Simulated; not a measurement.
**A rate constant, worked out**

An elementary step of BH$_{2}$SOF, closed shell (BH₂SOF ([OH][B]([F])[SH]) → BOF + H₂S; B–S, O–H broken or loosened, S–H formed or tightened). The start structure is the reactant molecule, and the electronic barrier above it is 2.321 eV by CCSD(T) at an estimated basis limit (MP2 extrapolated from triple and quadruple zeta, plus CCSD(T) − MP2 in triple zeta). Program: an electronic-structure code. Basis: def2-TZVPP and def2-QZVPP. Cores are frozen in the correlated methods. Extrapolation: Hartree–Fock as exp(−7.88 √X), correlation as X^−2.97. Harmonic wavenumbers at PBE0-D4/def2-TZVP, in cm⁻¹:

Start: 287, 296, 405, 518, 579, 667, 812, 984, 1265, 1455, 2729, 3911.

Saddle: 1086i, 259, 301, 422, 463, 546, 681, 1032, 1132, 1709, 1818, 2708.

Question: Work out the transition-state-theory rate constant at 500 K from these numbers alone (harmonic vibrations; rotation, path degeneracy and anharmonicity left out), and the Wigner tunnelling factor. Use 1 cm⁻¹ = 1.2398 × 10⁻⁴ eV and k_B = 8.617 × 10⁻⁵ eV/K.

Answer: Zero-point energies, half the sums: start 13908/2 cm⁻¹ = 0.8622 eV; saddle, real modes only, 11071/2 cm⁻¹ = 0.6863 eV.
Barrier with zero-point energy: 2.321 + 0.6863 − 0.8622 = 2.1451 eV.
k_BT = 0.04309 eV, so the barrier is 49.79 k_BT.
Vibrational partition functions from the zero-point level, ln q = −Σ ln(1 − exp(−hν/k_BT)): start 2.334, saddle 2.338.
k = (k_BT/h) exp(ln q‡ − ln q) exp(−E0/k_BT), with log₁₀(k_BT/h in s⁻¹) = 13.02: log₁₀ k = 13.02 + (0.004 − 49.79)/2.3026 = -8.60, so k ≈ 3 × 10^(-9) s⁻¹.
Wigner factor: 1 + (hν‡/k_BT)²/24 = 1 + (3.13)²/24 = 1.41. A change of 1 kcal/mol (0.043 eV) in the barrier would change k by a factor of 2.7 at this temperature.

No T1 diagnostic of these runs exceeds 0.016.

Labels in which every atom is bracketed show which atoms are joined, not bond orders.

For scale, one of the runs: CCSD(T)/def2-TZVPP, 163 basis functions, launched by `dft run in.yaml --threads 2 --pin off --events-out ev --progress --plain --max-ram 4352MiB`. The run took 28 s on 2 CPU threads of an Arm Neoverse V2 (shared host), with 1.3 GiB of host memory at its peak.
